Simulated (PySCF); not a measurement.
Molecule: `CC#CCC(=O)O[SiH3]`, C$_{5}$H$_{8}$O$_{2}$Si.

Cartesian coordinates in Å; atom numbers follow the order of the lines, from 1:
```xyz
16

C     3.259    0.793    0.322
C     2.092   -0.059    0.248
C     1.144   -0.791    0.199
C    -0.032   -1.639    0.117
C    -1.139   -0.823   -0.520
O    -1.432   -0.864   -1.684
O    -1.750   -0.027    0.342
Si   -2.956    1.023   -0.117
H     3.813    0.588    1.238
H     2.956    1.839    0.319
H     3.908    0.609   -0.533
H    -0.335   -1.949    1.119
H     0.179   -2.512   -0.506
H    -4.062    0.261   -0.686
H    -3.239    1.575    1.200
H    -2.414    1.985   -1.068
```

Frames of a GFN2-xTB Langevin trajectory at 200 K; GIAO PBE0/pcSseg-1 shieldings in PySCF 2.14, gas phase, non-relativistic; equivalent atoms averaged within each frame.

References, each an isolated molecule treated in the same way: ¹³C (σ = 186.93 ppm) and ²⁹Si (σ = 349.16 ppm) and ¹H (σ = 31.72 ppm) vs TMS; ¹⁷O (σ = 336.08 ppm) vs H2O. The references are static minima.

Q: How do the shifts (ppm) fluctuate along the trajectory?

A: 
```csv
time (fs),C5,C2,C3,C4,C1,O6,O7,Si8,H14/H15/H16,H12/H13
optimised geometry,174.7,86.7,78.4,30.4,4.8,458.5,187.1,-38.8,4.79,3.25
250,174.3,88.4,80.8,24.6,5.3,435.9,206.3,-38.9,4.71,2.78
425,172.0,85.2,76.6,31.1,2.3,499.9,173.5,-48.0,5.17,4.05
625,181.9,87.6,75.6,34.0,2.0,456.0,213.9,-36.5,4.95,3.93
800,180.8,90.3,80.1,35.0,3.8,480.8,197.1,-36.7,5.28,3.18
1000,168.1,85.9,78.1,26.9,4.8,440.6,167.4,-39.8,4.74,2.87
mean of frames,175.4,87.5,78.2,30.3,3.6,462.6,191.6,-40.0,4.97,3.36
standard deviation,5.9,2.0,2.2,4.5,1.5,27.2,20.3,4.7,0.26,0.60
```

5 frames give an uncertainty of the mean of about the standard deviation over 2.2 at best, since frames this close in time may not be independent; classical motion lacks zero-point vibration, and the reference would need the same averaging.

Timing: 6 timed runs behind this (PBE0/pcSseg-1 NMR shielding; inputs of 16 atoms) took 20 to 75 s of wall time each (median 21 s), on one thread of Arm Neoverse V2 or Intel Xeon at 2.5 GHz. The hosts were shared with other jobs, which can slow a run.
